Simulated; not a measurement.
**Ligand exchange: Cd(CH3)Br + C2H7AlO → Cd(CH3)(OH) + C2H6AlBr**

Species: Cd(CH3)Br, singlet; C2H7AlO `C[CH2][AlH][OH]`, singlet; Cd(CH3)(OH), singlet; C2H6AlBr `C[CH2][AlH][Br]`, singlet. The partners trade Br for OH: Cd–Br and Al–OH bonds give way to Cd–OH and Al–Br.

Shapes, held fixed at every level: PBE0-D4/def2-TZVP. Flexible molecules stand in one conformer, not always the lowest. Programs: an electronic-structure code. Electronic energies: no zero-point or thermal term.

```tsv
level	kind	ΔE (kJ/mol)	less CCSD(T)/def2-TZVPP
SPW92/def2-TZVPP	LDA	+101.3	-6.6
B3LYP-D4/def2-TZVPP	global hybrid	+111.3	+3.4
PBE0-D4/def2-TZVPP	global hybrid	+108.9	+1.0
r2SCAN0-D4/def2-TZVPP	global hybrid	+115.0	+7.1
wB97X-V/def2-TZVPP	range-separated hybrid	+110.5	+2.6
MP2/def2-SVP	perturbation theory	+117.6	+9.7
MP2/def2-TZVPP	perturbation theory	+105.8	-2.1
CCSD(T)/def2-TZVPP	coupled cluster or CI	+107.9	0.0
```

The highest level, CCSD(T)/def2-TZVPP, gives ΔE = +107.9 kJ/mol; the levels span +101.3 to +117.6. The column of differences is taken from that level and isn't an error. No measured value is set beside it here. For atoms past krypton def2 sets carry core potentials with scalar relativity. Relativity is left out for Br. Outer-core shells of Br, Cd are correlated, in sets that cover them unevenly.

Timing: 31 timed runs behind this (inputs of 6 to 11 atoms) needed 0.55 s to 1.8 min of wall time each (median 2.9 s), on 2 to 4 threads of Arm Neoverse V2 (where recorded). Some hosts were shared with other jobs. The program was a development build.
